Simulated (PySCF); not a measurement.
PySCF input for Si(Cl)(OH)(NH2)2 (ClH5N2OSi), SMILES N[Si](N)(Cl)O, PBE/def2-TZVP. Geometry optimised at PBE0-D3(BJ)/def2-SVP. The structure was generated by enumeration, and PubChem lists no compound with its InChIKey, so it may never have been made. Other conformers were not sampled.

```python
import numpy as np
from pyscf import gto, scf, dft, lo
from pyscf.data import radii
from pyscf.prop.polarizability import rks as pol

mol = gto.M(
    atom='''
    N    -1.18160297    1.43850488    0.36540461
    Si   -0.06337559    0.16226468    0.32632342
    N     1.47476327    0.78370655    0.72209752
    O    -0.75054283   -1.00446085    1.28249253
    Cl    0.26804485   -0.77080684   -1.51786946
    H    -0.96444978    2.33145709   -0.05765768
    H    -2.17571423    1.25335258    0.41114723
    H     2.31995711    0.35720940    0.36495746
    H     1.62235463    1.27854074    1.59364548
    H    -0.51943149   -1.90834204    1.05070542
    ''',
    basis='def2-TZVP',
    charge=0,
    spin=0,
    max_memory=1600,
    verbose=4,
)
mf = dft.RKS(mol, xc='pbe').density_fit(auxbasis='def2-universal-jkfit')
mf.grids.level = 3
mf.conv_tol = 1e-10
mf.max_cycle = 100
mf.kernel()
mf.analyze()

# [left out here: the lines that compute and print the populations, bond orders, multipoles, ESP charges and polarizability]
```

Program output:

```
[...]
MO #122 energy= 2.17302365784303   occ= 0
MO #123 energy= 2.18123301020356   occ= 0
MO #124 energy= 2.19350222002626   occ= 0
MO #125 energy= 2.20077580558408   occ= 0
MO #126 energy= 2.23788557267851   occ= 0
MO #127 energy= 2.27176816724643   occ= 0
MO #128 energy= 2.30586829204083   occ= 0
MO #129 energy= 2.34131889499732   occ= 0
MO #130 energy= 2.35403344772139   occ= 0
MO #131 energy= 2.37112880447766   occ= 0
MO #132 energy= 2.39903544920523   occ= 0
MO #133 energy= 2.43881894386722   occ= 0
MO #134 energy= 2.45391554158743   occ= 0
MO #135 energy= 2.4912182923455    occ= 0
MO #136 energy= 2.55530352111786   occ= 0
MO #137 energy= 2.59517630697503   occ= 0
MO #138 energy= 2.60312383997212   occ= 0
MO #139 energy= 2.6315106615417    occ= 0
MO #140 energy= 2.65845422836036   occ= 0
MO #141 energy= 2.72228124780936   occ= 0
MO #142 energy= 2.83429166055738   occ= 0
MO #143 energy= 2.84378179688988   occ= 0
MO #144 energy= 2.92032670752009   occ= 0
MO #145 energy= 3.03969248088296   occ= 0
MO #146 energy= 3.1730670835279    occ= 0
MO #147 energy= 3.21813179067457   occ= 0
MO #148 energy= 3.22829645416331   occ= 0
MO #149 energy= 3.36310665333372   occ= 0
MO #150 energy= 3.72781952234442   occ= 0
MO #151 energy= 3.99018368816324   occ= 0
MO #152 energy= 4.02644249158046   occ= 0
MO #153 energy= 4.03759821631526   occ= 0
MO #154 energy= 4.08254159837966   occ= 0
MO #155 energy= 4.16784914535858   occ= 0
MO #156 energy= 4.18841546032184   occ= 0
MO #157 energy= 4.22309258460902   occ= 0
MO #158 energy= 4.25767576231042   occ= 0
MO #159 energy= 4.32882692589491   occ= 0
MO #160 energy= 4.39660970889192   occ= 0
MO #161 energy= 4.57021439771111   occ= 0
MO #162 energy= 4.58148563555728   occ= 0
MO #163 energy= 4.62644381984661   occ= 0
MO #164 energy= 4.71853812514171   occ= 0
MO #165 energy= 4.73519216865616   occ= 0
MO #166 energy= 4.77614957840806   occ= 0
MO #167 energy= 4.88670175346509   occ= 0
MO #168 energy= 4.93476209563499   occ= 0
MO #169 energy= 4.94301715478668   occ= 0
MO #170 energy= 4.99073313458714   occ= 0
MO #171 energy= 5.04924801239049   occ= 0
MO #172 energy= 5.07364523748685   occ= 0
MO #173 energy= 5.11731067264591   occ= 0
MO #174 energy= 5.15321457607218   occ= 0
MO #175 energy= 5.16707916873162   occ= 0
MO #176 energy= 5.18987327357244   occ= 0
MO #177 energy= 5.31768369642255   occ= 0
MO #178 energy= 5.36204058773972   occ= 0
MO #179 energy= 5.57551363881175   occ= 0
MO #180 energy= 5.59127426452282   occ= 0
MO #181 energy= 6.07241402974569   occ= 0
MO #182 energy= 6.25200670877583   occ= 0
MO #183 energy= 6.29109714756871   occ= 0
MO #184 energy= 6.40592227447416   occ= 0
MO #185 energy= 6.47058993535379   occ= 0
MO #186 energy= 6.51476149927599   occ= 0
MO #187 energy= 6.61867339827253   occ= 0
MO #188 energy= 6.88171723198261   occ= 0
MO #189 energy= 6.91992946189902   occ= 0
MO #190 energy= 10.5814627870217   occ= 0
MO #191 energy= 10.5946781408781   occ= 0
MO #192 energy= 10.8150242983714   occ= 0
MO #193 energy= 11.8053067977023   occ= 0
MO #194 energy= 24.7570639676942   occ= 0
MO #195 energy= 31.3616549702667   occ= 0
MO #196 energy= 31.4341213794323   occ= 0
MO #197 energy= 43.0953343503234   occ= 0
 ** Mulliken pop on meta-lowdin orthogonal AOs  **
 ** Mulliken pop  **
pop of  0 N 1s            1.99989
pop of  0 N 2s            1.32583
pop of  0 N 3s            0.00245
pop of  0 N 4s            0.00219
pop of  0 N 5s            0.00016
pop of  0 N 2px           1.29824
pop of  0 N 2py           1.33885
pop of  0 N 2pz           1.71673
pop of  0 N 3px           0.00183
pop of  0 N 3py           0.00406
pop of  0 N 3pz           0.02207
pop of  0 N 4px           0.00095
pop of  0 N 4py           0.00112
pop of  0 N 4pz           0.00082
pop of  0 N 3dxy          0.00156
pop of  0 N 3dyz          0.00155
pop of  0 N 3dz^2         0.00260
pop of  0 N 3dxz          0.00046
pop of  0 N 3dx2-y2       0.00083
pop of  0 N 4dxy          0.00022
pop of  0 N 4dyz          0.00018
pop of  0 N 4dz^2         0.00033
pop of  0 N 4dxz          0.00012
pop of  0 N 4dx2-y2       0.00035
pop of  0 N 4f-3          0.00033
pop of  0 N 4f-2          0.00009
pop of  0 N 4f-1          0.00033
pop of  0 N 4f+0          0.00046
pop of  0 N 4f+1          0.00037
pop of  0 N 4f+2          0.00018
pop of  0 N 4f+3          0.00058
pop of  1 Si 1s           1.99998
pop of  1 Si 2s           1.99958
pop of  1 Si 3s           0.82809
pop of  1 Si 4s           0.00654
pop of  1 Si 5s           0.00050
pop of  1 Si 2px          1.99981
pop of  1 Si 2py          1.99980
pop of  1 Si 2pz          1.99979
pop of  1 Si 3px          0.60549
pop of  1 Si 3py          0.59592
pop of  1 Si 3pz          0.62188
pop of  1 Si 4px          0.00912
pop of  1 Si 4py          0.00984
pop of  1 Si 4pz          0.01448
pop of  1 Si 5px          0.00202
pop of  1 Si 5py          0.00192
pop of  1 Si 5pz          0.00100
pop of  1 Si 6px          0.00031
pop of  1 Si 6py          0.00025
pop of  1 Si 6pz          0.00010
pop of  1 Si 3dxy         0.01602
pop of  1 Si 3dyz         0.01726
pop of  1 Si 3dz^2        0.01318
pop of  1 Si 3dxz         0.01644
pop of  1 Si 3dx2-y2      0.01123
pop of  1 Si 4dxy         0.00403
pop of  1 Si 4dyz         0.00343
pop of  1 Si 4dz^2        0.00315
pop of  1 Si 4dxz         0.00203
pop of  1 Si 4dx2-y2      0.00265
pop of  1 Si 4f-3         0.00144
pop of  1 Si 4f-2         0.00130
pop of  1 Si 4f-1         0.00130
pop of  1 Si 4f+0         0.00106
pop of  1 Si 4f+1         0.00081
pop of  1 Si 4f+2         0.00034
pop of  1 Si 4f+3         0.00095
pop of  2 N 1s            1.99989
pop of  2 N 2s            1.32935
pop of  2 N 3s            0.00257
pop of  2 N 4s            0.00231
pop of  2 N 5s            0.00018
pop of  2 N 2px           1.32868
pop of  2 N 2py           1.59224
pop of  2 N 2pz           1.43790
pop of  2 N 3px           0.00172
pop of  2 N 3py           0.01730
pop of  2 N 3pz           0.00966
pop of  2 N 4px           0.00130
pop of  2 N 4py           0.00094
pop of  2 N 4pz           0.00071
pop of  2 N 3dxy          0.00160
pop of  2 N 3dyz          0.00215
pop of  2 N 3dz^2         0.00140
pop of  2 N 3dxz          0.00031
pop of  2 N 3dx2-y2       0.00138
pop of  2 N 4dxy          0.00023
pop of  2 N 4dyz          0.00029
pop of  2 N 4dz^2         0.00012
pop of  2 N 4dxz          0.00018
pop of  2 N 4dx2-y2       0.00033
pop of  2 N 4f-3          0.00055
pop of  2 N 4f-2          0.00028
pop of  2 N 4f-1          0.00056
pop of  2 N 4f+0          0.00028
pop of  2 N 4f+1          0.00012
pop of  2 N 4f+2          0.00035
pop of  2 N 4f+3          0.00019
pop of  3 O 1s            1.99993
pop of  3 O 2s            1.64598
pop of  3 O 3s            0.00388
pop of  3 O 4s            0.00126
pop of  3 O 5s            0.00015
pop of  3 O 2px           1.82866
pop of  3 O 2py           1.42005
pop of  3 O 2pz           1.80797
pop of  3 O 3px           0.00504
pop of  3 O 3py           0.00419
pop of  3 O 3pz           0.00462
pop of  3 O 4px           0.00063
pop of  3 O 4py           0.00091
pop of  3 O 4pz           0.00077
pop of  3 O 3dxy          0.00194
pop of  3 O 3dyz          0.00288
pop of  3 O 3dz^2         0.00245
pop of  3 O 3dxz          0.00335
pop of  3 O 3dx2-y2       0.00188
pop of  3 O 4dxy          0.00023
pop of  3 O 4dyz          0.00034
pop of  3 O 4dz^2         0.00028
pop of  3 O 4dxz          0.00046
pop of  3 O 4dx2-y2       0.00017
pop of  3 O 4f-3          0.00027
pop of  3 O 4f-2          0.00010
pop of  3 O 4f-1          0.00017
pop of  3 O 4f+0          0.00013
pop of  3 O 4f+1          0.00005
pop of  3 O 4f+2          0.00019
pop of  3 O 4f+3          0.00028
pop of  4 Cl 1s           1.99999
pop of  4 Cl 2s           1.99963
pop of  4 Cl 3s           1.87310
pop of  4 Cl 4s           0.00218
pop of  4 Cl 5s           0.00023
pop of  4 Cl 2px          1.99989
pop of  4 Cl 2py          1.99989
pop of  4 Cl 2pz          1.99988
pop of  4 Cl 3px          1.92316
pop of  4 Cl 3py          1.86024
pop of  4 Cl 3pz          1.66486
pop of  4 Cl 4px          0.00116
pop of  4 Cl 4py          0.00118
pop of  4 Cl 4pz          0.00148
pop of  4 Cl 5px          0.00020
pop of  4 Cl 5py          0.00034
pop of  4 Cl 5pz          0.00070
pop of  4 Cl 6px          0.00012
pop of  4 Cl 6py          0.00011
pop of  4 Cl 6pz          0.00009
pop of  4 Cl 3dxy         0.00120
pop of  4 Cl 3dyz         0.00655
pop of  4 Cl 3dz^2        0.00700
pop of  4 Cl 3dxz         0.00300
pop of  4 Cl 3dx2-y2      0.00087
pop of  4 Cl 4dxy         0.00019
pop of  4 Cl 4dyz         0.00046
pop of  4 Cl 4dz^2        0.00055
pop of  4 Cl 4dxz         0.00027
pop of  4 Cl 4dx2-y2      0.00011
pop of  4 Cl 4f-3         0.00002
pop of  4 Cl 4f-2         0.00018
pop of  4 Cl 4f-1         0.00063
pop of  4 Cl 4f+0         0.00036
pop of  4 Cl 4f+1         0.00022
pop of  4 Cl 4f+2         0.00018
pop of  4 Cl 4f+3         0.00003
pop of  5 H 1s            0.74009
pop of  5 H 2s            0.00522
pop of  5 H 3s            0.00415
pop of  5 H 2px           0.00014
pop of  5 H 2py           0.00060
pop of  5 H 2pz           0.00144
pop of  6 H 1s            0.73930
pop of  6 H 2s            0.00534
pop of  6 H 3s            0.00417
pop of  6 H 2px           0.00053
pop of  6 H 2py           0.00026
pop of  6 H 2pz           0.00135
pop of  7 H 1s            0.74040
pop of  7 H 2s            0.00529
pop of  7 H 3s            0.00420
pop of  7 H 2px           0.00043
pop of  7 H 2py           0.00114
pop of  7 H 2pz           0.00068
pop of  8 H 1s            0.74371
pop of  8 H 2s            0.00506
pop of  8 H 3s            0.00410
pop of  8 H 2px           0.00013
pop of  8 H 2py           0.00120
pop of  8 H 2pz           0.00091
pop of  9 H 1s            0.62963
pop of  9 H 2s            0.00720
pop of  9 H 3s            0.00627
pop of  9 H 2px           0.00164
pop of  9 H 2py           0.00066
pop of  9 H 2pz           0.00147
 [note: PySCF takes these on meta-Lowdin orbitals]
 ** Mulliken atomic charges  **
charge of    0N =     -0.72572
charge of    1Si =      1.20694
charge of    2N =     -0.73504
charge of    3O =     -0.73921
charge of    4Cl =     -0.35025
charge of    5H =      0.24836
charge of    6H =      0.24904
charge of    7H =      0.24787
charge of    8H =      0.24490
charge of    9H =      0.35312
Dipole moment(X, Y, Z, Debye):  0.52752,  0.75365,  0.85337
Mulliken charges [-0.5586  0.6138 -0.5592 -0.4683 -0.2783  0.2345  0.2359  0.2344  0.2328
  0.3129] spin [0. 0. 0. 0. 0. 0. 0. 0. 0. 0.]
lowdin charges [-0.2072 -0.4705 -0.2263 -0.0935  0.1775  0.1626  0.1636  0.1594  0.1611
  0.1733] spin [0. 0. 0. 0. 0. 0. 0. 0. 0. 0.]
meta_lowdin charges [-0.7257  1.2069 -0.735  -0.7392 -0.3503  0.2484  0.249   0.2479  0.2449
  0.3531] spin [0. 0. 0. 0. 0. 0. 0. 0. 0. 0.]
IAO charges [-0.8544  1.3741 -0.8613 -0.7869 -0.3675  0.282   0.2827  0.2815  0.2783
  0.3716] spin [0. 0. 0. 0. 0. 0. 0. 0. 0. 0.]
bond order N1-Si2: Mayer 1.224, Wiberg (Lowdin) 1.564
bond order Si2-N3: Mayer 1.221, Wiberg (Lowdin) 1.551
bond order Si2-O4: Mayer 1.254, Wiberg (Lowdin) 1.665
bond order Si2-Cl5: Mayer 1.084, Wiberg (Lowdin) 1.695
bond order N1-H6: Mayer 0.915, Wiberg (Lowdin) 0.948
bond order Si2-H6: Mayer 0.023, Wiberg (Lowdin) 0.101
bond order N1-H7: Mayer 0.914, Wiberg (Lowdin) 0.946
bond order Si2-H7: Mayer 0.024, Wiberg (Lowdin) 0.101
bond order Si2-H8: Mayer 0.026, Wiberg (Lowdin) 0.100
bond order N3-H8: Mayer 0.913, Wiberg (Lowdin) 0.949
bond order N3-H9: Mayer 0.913, Wiberg (Lowdin) 0.947
bond order Si2-H10: Mayer 0.031, Wiberg (Lowdin) 0.111
bond order O4-H10: Mayer 0.878, Wiberg (Lowdin) 1.017
dipole / D [0.5275 0.7537 0.8534] traceless quadrupole (Buckingham) / D A [[ 4.4086 -2.2975  4.9318]
 [-2.2975  4.7552 -0.9303]
 [ 4.9318 -0.9303 -9.1638]]
ESP charges [-0.7955  0.6676 -0.8963 -0.5567 -0.2329  0.3481  0.3467  0.3545  0.3909
  0.3736]
Isotropic polarizability 54.7499449926
Polarizability anisotropy 2.00862772
```

Self-consistency was reached. The polarizabilities are in bohr³. The printed anisotropy is formed from the diagonal elements alone (53.56, 54.82, 55.87), so it depends on how the molecule is oriented. The off-diagonal elements are not small here (xy −1.12, xz −1.44, yz 5.16), and the true, rotationally invariant anisotropy is much larger.

Cost: around 100 core-seconds (rough).
